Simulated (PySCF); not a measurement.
Isomers of C2H12SSi4.

All values: PBE0/pcSseg-1 (PySCF) at GFN2-xTB geometries, gas phase, one conformer each.

Problem. Rank by LUMO energy, highest first.
A. `[CH3:1][SiH2:2][Si@@:3]1([SiH3:4])[SiH2:5][CH2:6][S:7]1` with C1–Si2–Si3–Si4 177°
B. `[CH2:1]=[CH:2][Si:3]([SiH3:4])([SiH3:5])[S:6][SiH3:7]` with C1–C2–Si3–Si4 115°, C2–Si3–S6–Si7 179°
C. `[CH3:1][C@H:2]1[SiH2:3][Si@@H:4]([S:5][SiH3:6])[SiH2:7]1` with Si3–Si4–S5–Si6 45°

Solution. B (-0.92 eV), A (-1.08 eV), C (-1.52 eV).

Problem. Rank by the lowest Hirshfeld charge on any atom, lowest value first.
A. `[CH2:1]=[CH:2][Si:3]([SiH3:4])([SiH3:5])[S:6][SiH3:7]` with C1–C2–Si3–Si4 115°, C2–Si3–S6–Si7 179°
B. `[CH3:1][SiH2:2][Si@@:3]1([SiH3:4])[SiH2:5][CH2:6][S:7]1` with C1–Si2–Si3–Si4 177°
C. `[CH2:1]=[CH:2][Si@@H:3]([SiH3:4])[S:5][SiH2:6][SiH3:7]` with C1–C2–Si3–Si4 -97°, C2–Si3–S5–Si6 65°, Si3–S5–Si6–Si7 74°

Solution. B (-0.208 e), C (-0.183 e), A (-0.172 e).

Problem. Rank by dipole moment, lowest first.
A. `[CH2:1]=[CH:2][Si:3]([SiH3:4])([SiH3:5])[S:6][SiH3:7]` with C1–C2–Si3–Si4 115°, C2–Si3–S6–Si7 179°
B. `[CH2:1]=[CH:2][Si@@H:3]([SiH3:4])[S:5][SiH2:6][SiH3:7]` with C1–C2–Si3–Si4 -97°, C2–Si3–S5–Si6 65°, Si3–S5–Si6–Si7 74°
C. `[CH3:1][C@H:2]1[SiH2:3][Si@@H:4]([S:5][SiH3:6])[SiH2:7]1` with Si3–Si4–S5–Si6 45°

Solution. A (0.81 D), B (1.68 D), C (2.02 D).

All values together:

```
                              SMILES  μ (D)  HOMO (eV)  LUMO (eV)  lowest IAO charge (e)  highest IAO charge (e)  lowest Hirshfeld charge (e)  highest Hirshfeld charge (e)
C[C@H]1[SiH2][Si@@H](S[SiH3])[SiH2]1   2.02      -6.89      -1.52             -0.619 (C)             +0.544 (Si)                   -0.190 (C)                   +0.289 (Si)
     C[SiH2][Si@@]1([SiH3])[SiH2]CS1   1.92      -6.49      -1.08             -0.698 (C)             +0.494 (Si)                   -0.208 (C)                   +0.258 (Si)
      C=C[Si]([SiH3])([SiH3])S[SiH3]   0.81      -7.04      -0.92             -0.436 (S)             +0.553 (Si)                   -0.172 (S)                   +0.291 (Si)
     C=C[Si@@H]([SiH3])S[SiH2][SiH3]   1.68      -7.16      -0.92             -0.439 (S)             +0.541 (Si)                   -0.183 (S)                   +0.251 (Si)
```

Conformers: `[CH3:1][C@H:2]1[SiH2:3][Si@@H:4]([S:5][SiH3:6])[SiH2:7]1` with Si3–Si4–S5–Si6 45°; `[CH3:1][SiH2:2][Si@@:3]1([SiH3:4])[SiH2:5][CH2:6][S:7]1` with C1–Si2–Si3–Si4 177°; `[CH2:1]=[CH:2][Si:3]([SiH3:4])([SiH3:5])[S:6][SiH3:7]` with C1–C2–Si3–Si4 115°, C2–Si3–S6–Si7 179°; `[CH2:1]=[CH:2][Si@@H:3]([SiH3:4])[S:5][SiH2:6][SiH3:7]` with C1–C2–Si3–Si4 -97°, C2–Si3–S5–Si6 65°, Si3–S5–Si6–Si7 74°.

Timing: 4 timed runs behind this (PBE0/pcSseg-1 NMR shielding; inputs of 19 atoms) needed 73 to 97 s of wall time each, on one thread of Arm Neoverse N1. The hosts were shared, so the times are rough.
